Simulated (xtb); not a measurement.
H4GeO4, charge +1, doublet, at a GFN2-xTB geometry (a state made from the parent by changing its charge; the spin is typed, not shown lowest); GFN2-xTB with ALPB(water) run with xtb.

A correct input:

xtb was given this input:
```
$ xtb mol.xyz --gfn 2 --chrg 1 --uhf 1 --alpb water --json

# file mol.xyz
9

O      0.34695276     1.42081914    -0.88142621
Ge     0.00000000    -0.00000000     0.00000000
O     -1.09352922     0.42616389     1.24040058
O     -0.68291413    -1.18704843    -1.02007830
O      1.42949059    -0.65993459     0.66110393
H     -0.19639553     1.79994032    -1.58416159
H     -0.86123764     0.81657735     2.09270052
H     -1.23581388    -1.92735190    -0.73892018
H      2.29344704    -0.68916578     0.23038125
```

It converges to -19.87240 Eh.

Edit:
```diff
-$ xtb mol.xyz --gfn 2 --chrg 1 --uhf 1 --alpb water --json
+$ xtb mol.xyz --gfn 2 --chrg 1 --uhf 1 --alpb water --charge=0 --json
```

**Question.** Predict the outcome of the edited job.

**Answer.** An option is misspelt. The program ignores the option; the run is otherwise unchanged.

Edit:
```diff
-H     -0.19639553     1.79994032    -1.58416159
+Hh    -0.19639553    1.79994032   -1.58416159
```

**Question.** What happens when this is run?

**Answer.** The element symbol of atom 6 was typed as Hh. The program stops before any SCF cycle: `-1- Error: Cannot map symbol to atomic number`.

Edit:
```diff
 # file mol.xyz
-9
+10
```

**Question.** What does the program do after this edit?

**Answer.** The first line of the XYZ file counts one atom too many. The program stops before any SCF cycle: `-1- Error: Atom number missmatch in xyz file`.

Edit:
```diff
-H     -0.19639553     1.79994032    -1.58416159
+H    -0,19639553    1.79994032   -1.58416159
```

**Question.** What does the program do after this edit?

**Answer.** A coordinate of atom 6 has a decimal comma. The run ends without an error, but with the wrong result: -19.86242 Eh against -19.87240 Eh for the correct input (6.26 kcal/mol). Signs: gap 8.27 eV in place of 8.26 eV; gradient norm 0.170 Eh/bohr in place of 0.016 Eh/bohr.
